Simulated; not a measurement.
Input (MP2/def2-TZVP):

Input:
```yaml
crystal:
  periodic: [false, false, false]
  atoms:
    - {symbol: Zr, position_ang: [-0.00000000, 0.00000000, 0.00000000]}
    - {symbol: H, position_ang: [0.93193131, 1.19448915, 1.21314022]}
    - {symbol: H, position_ang: [0.95523157, -1.18293019, -1.20632430]}
    - {symbol: H, position_ang: [-0.94669774, 1.20396427, -1.19215894]}
    - {symbol: H, position_ang: [-0.94046514, -1.21552324, 1.18534302]}
basis:
  gaussian:
    orbitals: def2-TZVP
total_charge: -1
magnetization: {spin_polarized: true, initial_magnetization: 1}
correlation: {method: mp2, electrons: outside_noble_gas}
relax: {f_tol: 0.003, max_steps: 100}
```

End of the output:

```
mean field -1327.79675793 eV, -48.7956308411 hartree, gradient 1.4e-6 eV, S^2 0.756083; 0 other end points of the search recorded, 0 dependent functions left out
4 core orbitals not correlated
reference -1327.79675793 eV, -48.7956308411 hartree; 5, 4 occupied and 55, 56 virtual orbitals, 606 factors
densities: 0.11 GiB planned
second order -3.17095999 eV of doubles, -0.00000000 eV of singles
the calculation of the forces begins
relax step   4: F+E_penalty+E_count = -1330.96771792 eV  Δ(F+E_penalty+E_count) = -2.488e-5 eV  max|allowed force component| = 5.797e-4 eV/Å  Δτ_max = 0.0051 Å  (34 SCF iters, accepted)
these checks for a lower state are left out or cut short: cluster_reference
integrals: 0.02 GiB planned
606 factors; integrals over basis functions are off by at most 1.2e-4 eV
mean field: 0.11 GiB planned
mean field evaluation 224: about -1324.2574 eV, gradient 1.3e1 eV
mean field evaluation 256: about -1327.4501 eV, gradient 2.2e-6 eV
mean field evaluation 288: about -1327.7916 eV, gradient 3.9e-1 eV
mean field evaluation 320: about -1327.1264 eV, gradient 9.5e-5 eV
mean field -1327.79675793 eV, -48.7956308411 hartree, gradient 1.4e-6 eV, S^2 0.756083; 20 other end points of the search recorded, 0 dependent functions left out
4 core orbitals not correlated
reference -1327.79675793 eV, -48.7956308411 hartree; 5, 4 occupied and 55, 56 virtual orbitals, 606 factors
densities: 0.11 GiB planned
second order -3.17095999 eV of doubles, -0.00000000 eV of singles
the calculation of the forces begins
mean field evaluation 352: about -1327.7968 eV, gradient 1.4e-6 eV
Total energy: -1330.96771792 eV, -48.9121614712 hartree
Atom 0 at    -0.000000    -0.000000     0.000000 Å, force     0.000000     0.000000     0.000000 eV/Å
Atom 1 at     0.901876     1.215675     1.234779 Å, force     0.000578     0.000088     0.000089 eV/Å
Atom 2 at     0.925595    -1.204482    -1.228179 Å, force     0.000580    -0.000081    -0.000084 eV/Å
Atom 3 at    -0.916908     1.225894    -1.213420 Å, force    -0.000579     0.000083    -0.000087 eV/Å
Atom 4 at    -0.910563    -1.237087     1.206820 Å, force    -0.000579    -0.000090     0.000083 eV/Å
Dipole moment:    -0.000000    -0.000000    -0.000000 e Å
Checks for a lower state left out: cluster_reference
```

The spin state was set by rule; other spins were not relaxed.
